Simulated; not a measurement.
Computed with an electronic-structure code on PBE0-D4/def2-TZVP structures; ΔE is electronic, products minus reactants. CCSD(T)/CBS is the MP2 limit (def2-TZVPP, def2-QZVPP) plus CCSD(T) − MP2 in def2-TZVPP, frozen cores. This one scheme is used for every species. Functionals use def2-TZVPP. Elements past krypton have def2 core potentials. For Mo outer-core shells are correlated without core-valence functions, which leaves a few kJ/mol of doubt a bond. Each species was taken in one conformer, which may not be the lowest.

Consider the formal hydrolysis of a Mo–O bond: `C[O][Mo](=[O])(=[O])[F]` + H₂O → `[O]=[Mo](=[O])([OH])[F]` + CH₃OH.

```csv
level,ΔE (kJ/mol),difference from CCSD(T)/CBS
BHLYP-D4,15.8,-2.6
ωB97X-V,11.9,-6.5
revPBE,10.4,-8.0
BLYP,12.0,-6.4
RPA@PBE/def2-TZVPP,15.6,-2.8
HF/def2-SVP,12.0,-6.4
CCSD/def2-SVP,16.8,-1.6
CCSD(T)/def2-SVP,19.2,0.8
CCSD(T)/def2-TZVPP,17.2,-1.2
MP2/def2-QZVPP,21.2,2.8
CCSD(T)/CBS,18.4,0
```

Largest T1 diagnostic among the species: 0.025, so the coupled-cluster value is less sure than usual.

The D4 term adds +5.0 kJ/mol with B3LYP and +3.0 kJ/mol with PBE0; it sums over pairs of atoms, weighted by their polarisabilities, and B3LYP, whose exchange is more repulsive, gets the larger term. Leaving LDA and LC-ωPBE aside and taking each functional with its dispersion term where it has one, the values, not all of them listed here, spread over 6.3 kJ/mol, from ωB97M-V to BLYP-D4. LDA lies +3.1 kJ/mol from PBE without D4. In def2-TZVPP, CCSD(T) changes the Hartree–Fock value by +8.4 kJ/mol (the triples alone add +2.6 kJ/mol) and MP2 changes it by +11.6 kJ/mol.

B3LYP here is the variant with VWN-RPA as its local correlation; programs differ in this.

CCSD(T)/CBS has its own doubt, a few kJ/mol and more with outer-core shells, so smaller differences from it don't rank the levels.

Wall times of runs on species here (3 to 9 atoms): BLYP-D4/def2-TZVPP single point (4 runs), 0.2 to 3 s each; CCSD(T)/def2-SVP single point (4 runs), 0.15 to 20 s each; PBE0-D4/def2-TZVP relaxation (4 runs), 0.8 to 48 s each; CCSD(T)/def2-TZVPP single point (4 runs), 0.3 s to 8.4 min each. They ran on 2 to 4 threads of Arm Neoverse N1 or Arm Neoverse V1 (where recorded). Some hosts were shared, so the times are rough. The program was a development build.
